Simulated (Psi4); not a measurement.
A dimer, F2 ··· F2 (SMILES FF and FF); the first 2 atoms form monomer A.

```
4

F      0.6982     0.0000     0.0000
F     -0.6982     0.0000     0.0000
F     -0.1619    -1.8934     3.9245
F     -0.0637    -1.2881     2.6698
```

### Question
What interaction energy does SAPT0/jun-cc-pVDZ, frozen core run with Psi4 1.11 give, and which attractive term is the largest?

### Answer
Total 0.07 kJ/mol: electrostatics -0.21, exchange 1.22, induction -0.07, dispersion -0.88. The most attractive term is dispersion.
